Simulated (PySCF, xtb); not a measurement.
C₃H₉Ga, SMILES C[CH](C)[GaH2].

GFN2-xTB run with xtb 6.7.1 at its own geometry gives an orbital gap of 4.49 eV and a dipole moment of 1.79 D.

Coordinates come from a B3LYP-D3(BJ)/def2-SVP optimisation. The structure was generated by enumeration; whether it is a known compound was not checked.

Problem. What does PBE/def2-TZVP (PySCF) give? (Estimate from the structure and the level; the computed values follow.)

Solution. gap 3.75 eV (levels -6.02 and -2.27 eV), dipole 0.77 D.
